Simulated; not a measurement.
Results of a calculation; reference values are marked as such.
Kr IV, configuration [Ar] 3d8 4s2 4p3 5p2 (not the ground configuration). Code: a radial shooting solver on a logarithmic mesh with Libxc functionals. Model: scalar-relativistic Kohn-Sham, TASK exchange with Perdew-Wang LDA correlation, spin-unpolarised, spherical densities, finite nucleus; meta-GGA in the generalised Kohn-Sham scheme; Fermi nuclear charge, rms radius 4.1884 fm.

Unscreened Slater integrals over Kohn-Sham orbitals (eV).

integral,value
"F0(5p,5p)",6.9428
"F2(5p,5p)",3.9661
"F0(5p,4p)",8.5377
"F2(5p,4p)",2.2511
"G0(5p,4p)",0.44848
"G2(5p,4p)",0.58557
"F0(5p,4s)",8.6173
"G1(5p,4s)",0.63462
"F0(5p,3d)",9.1872
"F2(5p,3d)",0.85002
"G1(5p,3d)",0.23405
"G3(5p,3d)",0.23372
"F0(4p,4p)",16.864
"F2(4p,4p)",8.9861
"F0(4p,4s)",17.548
"G1(4p,4s)",12.003
"F0(4p,3d)",21.648
"F2(4p,3d)",5.2033
"G1(4p,3d)",1.7503
"G3(4p,3d)",1.6730
"F0(4s,4s)",18.342
"F0(4s,3d)",23.202
"G2(4s,3d)",2.0449
"F0(3d,3d)",47.554
"F2(3d,3d)",23.234
"F4(3d,3d)",14.721

Derived for the open shells (J is the average intra-shell exchange parameter used in DFT+U). 3d: Racah B = F2/49 - 5 F4/441 = 0.3073 eV, C = 35 F4/441 = 1.168 eV, C/B = 3.80, F4/F2 = 0.634, J = (F2 + F4)/14 = 2.711 eV. 4p: J = F2/5 = 1.797 eV. 5p: J = F2/5 = 0.7932 eV; in LS coupling 1D lies 6 F2/25 = 0.9519 eV above 3P.

The run behind this needed 0.15 s on one thread (processor not recorded).
